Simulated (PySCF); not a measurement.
Steps of a relaxation of [Dy(ox)]+

[Dy(ox)]+ (singlet in the valence; each metal's 4f electrons, 9 of them, lie in its core potential, out of spins and levels). PySCF 2.14.0, RKS BP86, Dy lcecp-1-SVP with ECP55, O def2-SVP, C def2-SVP; non-relativistic Hamiltonian with scalar-relativistic core potentials where named; density fitting; no spin-orbit coupling. Origin of the start: template. Columns: position (Å) and force (eV/Å). Energies are counted from the last step; some of the 9 steps are shown. Forces carry noise of the integration grid, about 0.01 to 0.03 eV/Å.

Run from Python with OMP_NUM_THREADS=2. Where DIIS fails, smearing, a level shift and second-order steps follow.
It took 51 s on 2 threads of Arm Neoverse V1 (shared host), from the converged density of the start.

```xyz
7
step 0  E = 2.627 eV
Dy    0.0000    0.0000   -1.1129     0.00    0.00    5.50
O     1.3300    0.0000    0.9417    -0.24    0.00   -5.11
O    -1.3300    0.0000    0.9417     0.24    0.00   -5.11
C     0.7800    0.0000    2.0917     0.50    0.00    4.22
C    -0.7800    0.0000    2.0917    -0.50    0.00    4.22
O     1.3500    0.0000    3.1917    -0.46    0.00   -1.86
O    -1.3500    0.0000    3.1917     0.46    0.00   -1.86
```

```xyz
7
step 3  E = 0.049 eV
Dy    0.0000    0.0000   -0.7870     0.00    0.00    1.34
O     1.2871    0.0000    0.8009    -0.58    0.00    0.02
O    -1.2871    0.0000    0.8009     0.58    0.00    0.02
C     0.7966    0.0000    2.1353    -0.01    0.00   -0.39
C    -0.7966    0.0000    2.1353     0.01    0.00   -0.39
O     1.4559    0.0000    3.1261     0.01    0.00   -0.30
O    -1.4559    0.0000    3.1261    -0.01    0.00   -0.30
```

```xyz
7
step 5  E = 0.001 eV
Dy    0.0000    0.0000   -0.7435     0.00    0.00   -0.05
O     1.2714    0.0000    0.8077    -0.07    0.00    0.11
O    -1.2714    0.0000    0.8077     0.07    0.00    0.11
C     0.7930    0.0000    2.1296     0.10    0.00   -0.11
C    -0.7930    0.0000    2.1296    -0.10    0.00   -0.11
O     1.4751    0.0000    3.1032    -0.04    0.00    0.02
O    -1.4751    0.0000    3.1032     0.04    0.00    0.02
```

**Question.** Where does the relaxation end?

**Answer.** It converges at step 8 in C2v:
```xyz
7
step 8  E = 0
Dy    0.0000    0.0000   -0.7456
O     1.2686    0.0000    0.8096
O    -1.2686    0.0000    0.8096
C     0.7937    0.0000    2.1273
C    -0.7937    0.0000    2.1273
O     1.4709    0.0000    3.1047
O    -1.4709    0.0000    3.1047
```

**Question.** How did the contacts change?

**Answer.** 
| contact | start (Å) | end (Å) |
| --- | --- | --- |
| Dy1–O2 (ox) | 2.448 | 2.007 |


An lcecp potential fixes the number of 4f electrons, so in runs with it no electron can move into or out of that shell.
